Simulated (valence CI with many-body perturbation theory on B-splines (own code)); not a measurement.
A CI+MBPT run for Lv CIII

Calculated by valence CI with perturbative core correlation (CI+MBPT): four valence electrons over a frozen Dirac-Fock core [Ne], a basis of 11 s, 11 p, 10 d, 8 f, 5 g, 2 h functions for each j, with the one-electron correlation potential Σ1 (screened to all orders), the two-electron term Σ2, the three-electron term Σ3, Breit, model QED; selected single and double excitations, second order for the rest, scaled by the run's own slope (own B-spline code, finite nucleus).

Command, and the settings that its task file holds:

```sh
python run_cv.py task.json out
```

```
atom Lv  Z=116  mass_number=293  rms_radius_fm=6.1226
core [Ne]
valence 3s2 3p2
avg = 1
basis = M
breit = 1
cap = 32000
capref = 2000
cscale = 1
de = 0.0
dress = 0
eps = 2e-08
extrap = 1
h = 0.27
hh = 1
l2 = 3
lcore = 6
maxit = 60
n2 = 5
natural = 1
nlev = 150
nno = [5, 5, 5, 4, 2, 1]
nroot = 36
nsp = [6, 6, 5, 4, 3, 1]
pt2 = 1
qed = 1
rpa = 1
s1 = 1
s2 = 1
s3 = 1
screen = 1
tol = 2e-05
whole = 1
```

Problem. Roughly how long does this run take on one core of Arm Neoverse V1, and how much memory?

Solution. 2.2 min on 1 thread of Arm Neoverse V1, with other jobs on the host, peak memory 0.96 GiB.

Log. The first blocks belong to the next ion, which gives the ionisation energy. Fields: 2J, parity (1 odd), roots, reference size, generating configurations, candidates as configurations/state functions, variational space P, stored matrix elements, Davidson steps; e2 is the range of second-order energies in hartree. The first line gives the box (bohr), its intervals, the orbitals and the steps of their self-consistent field. Window is the range of levels sought, series limit the energy at which the first omitted orbital would enter, core excitation an estimate of the first excitation out of the core, left out the lowest levels not solved, and shifts from estimates the range by which levels moved from their first estimate, all in cm⁻¹.

```
rmax 1.8 intervals 54 orbitals 83 references ['3s2 3p2', '3s2 3p 3d', '3s 3p3', '3s2 3d2', '3s 3p2 3d'] scf 2 t 0.9
2J=1 par=1 roots 2 ref 38 generators 2 cand 3183/4630 P 2098/3166 nnz 1.9e+06 it 5
2J=1 par=1 roots 2 ref 38 generators 2 cand 1116/1502 P 2439/3714 nnz 2.6e+06 it 4
   second order: generators 5 cand 2057/2959 e2 -0.00001 -0.00000
reference levels 1212, estimated 628, window 97648839 1/cm; series limit 148676931, core excitation 155775245
2J=0 par=0 roots 16 ref 59 generators 17 cand 19948/33994 P 4239/6399 nnz 2.6e+06 it 5
2J=0 par=0 roots 16 ref 59 generators 19 cand 17519/30173 P 16083/27155 nnz 3.5e+07 it 6
   second order: generators 34 cand 22245/39815 e2 -0.00006 -0.00000
2J=2 par=0 roots 26 ref 127 generators 18 cand 30025/114058 P 2418/7231 nnz 5.1e+06 it 6
2J=2 par=0 roots 26 ref 127 generators 23 cand 32252/126181 P 8956/31996 nnz 5.8e+07 it 8
   second order: generators 32 cand 38253/163947 e2 -0.00350 -0.00053
2J=4 par=0 roots 35 ref 160 generators 24 cand 33474/181168 P 2268/7274 nnz 5.4e+06 it 5
2J=4 par=0 roots 35 ref 160 generators 30 cand 34370/195124 P 7910/31996 nnz 6e+07 it 9
   second order: generators 48 cand 54850/355702 e2 -0.00719 -0.00139
2J=4 par=1 roots 29 ref 174 generators 21 cand 33418/180840 P 2128/7292 nnz 5.5e+06 it 5
2J=4 par=1 roots 29 ref 174 generators 26 cand 35856/207318 P 7689/31998 nnz 6.2e+07 it 7
   second order: generators 37 cand 46784/291813 e2 -0.00669 -0.00102
2J=2 par=1 roots 27 ref 147 generators 21 cand 30015/114402 P 2632/7257 nnz 4.8e+06 it 5
2J=2 par=1 roots 27 ref 147 generators 25 cand 32176/126533 P 9495/32000 nnz 5.6e+07 it 7
   second order: generators 41 cand 39254/174411 e2 -0.00359 -0.00057
2J=6 par=1 roots 21 ref 141 generators 17 cand 30807/190462 P 2168/7247 nnz 5.3e+06 it 5
2J=6 par=1 roots 21 ref 141 generators 20 cand 33141/225667 P 7549/32000 nnz 6.3e+07 it 8
   second order: generators 28 cand 33767/272216 e2 -0.00460 -0.00151
2J=6 par=0 roots 21 ref 116 generators 13 cand 29272/179212 P 1946/7096 nnz 5.5e+06 it 5
2J=6 par=0 roots 21 ref 116 generators 17 cand 31807/206518 P 6795/31997 nnz 6.6e+07 it 7
   second order: generators 27 cand 34446/271956 e2 -0.00526 -0.00124
2J=0 par=1 roots 11 ref 56 generators 13 cand 19860/33650 P 4207/6400 nnz 2.8e+06 it 5
2J=0 par=1 roots 11 ref 56 generators 15 cand 18562/31707 P 15008/25616 nnz 3.3e+07 it 7
   second order: generators 23 cand 14916/24919 e2 -0.00005 -0.00000
2J=8 par=0 roots 14 ref 69 generators 12 cand 24155/145941 P 2153/6400 nnz 4.3e+06 it 5
...
2J=10 par=1 roots 3 ref 36 generators 5 cand 14806/91687 P 6984/31998 nnz 7.8e+07 it 5
   second order: generators 8 cand 11214/70138 e2 -0.00053 -0.00015
2J=12 par=1 roots 1 ref 11 generators 2 cand 8491/51232 P 2174/6384 nnz 5e+06 it 4
2J=12 par=1 roots 1 ref 11 generators 2 cand 7366/47357 P 4443/19169 nnz 4.4e+07 it 4
   second order: generators 3 cand 11140/71764 e2 -0.00009 -0.00009
2J=12 par=0 roots 1 ref 6 generators 2 cand 8462/51244 P 2122/6400 nnz 4.8e+06 it 4
2J=12 par=0 roots 1 ref 6 generators 3 cand 9529/56601 P 4676/20655 nnz 5.1e+07 it 5
   second order: generators 4 cand 11678/73035 e2 -0.00009 -0.00009
left out: unestimated 114854854, estimated 103010246, shifts from estimates -33 to 126
operators 0.9
```

The Davidson iterations converged.

No measured spectrum was set against this ion. As an estimate, large intervals hold to a few tenths of a per cent, small ones and those within an open d or f shell to about a per cent. Among the levels kept, up to 1100 cm⁻¹ of a level comes from second order outside the variational space, and about a tenth of that is noise between levels of different J, which matters for small intervals. The start configuration was taken from a lighter ion of the sequence.

| Item | Value |
| --- | --- |
| Valence energy | -3226.013 hartree |
| Ionisation energy | 21402 eV |
| Reference configurations for the orbitals | 3s2 3p2, 3s2 3p 3d, 3s 3p3, 3s2 3d2, 3s 3p2 3d |
| Radial orbitals | 83 |
| Box radius | 1.83 bohr |
| Largest variational space | 32000 |
| Lowest levels | (3s^2 3p1/2^2) J=0 0.0, (3s^2 3p1/2 3p3/2) J=1 3670.4, (3s^2 3p1/2 3p3/2) J=2 3683.1, (3s 3p1/2^2 3p3/2) J=2 4002.9, (3s 3p1/2^2 3p3/2) J=1 4043.0, (3s^2 3p1/2 3d3/2) J=2 4059.6, (3s^2 3p1/2 3d3/2) J=1 4156.9, (3s 3p1/2^2 3d3/2) J=1 4402.7, (3s 3p1/2^2 3d3/2) J=2 4417.6, (3s^2 3p1/2 3d5/2) J=2 4736.3, (3s^2 3p1/2 3d5/2) J=3 4741.8, (3s 3p1/2^2 3d5/2) J=3 5070.1, (3s 3p1/2^2 3d5/2) J=2 5098.9, (3s^2 3p3/2^2) J=2 7375.0 eV |

Levels are named by their leading jj configuration (3d3/2^4 stands for four electrons in 3d with j = 3/2), which in mixed levels can hold well under half, so a name can repeat and another be missing.
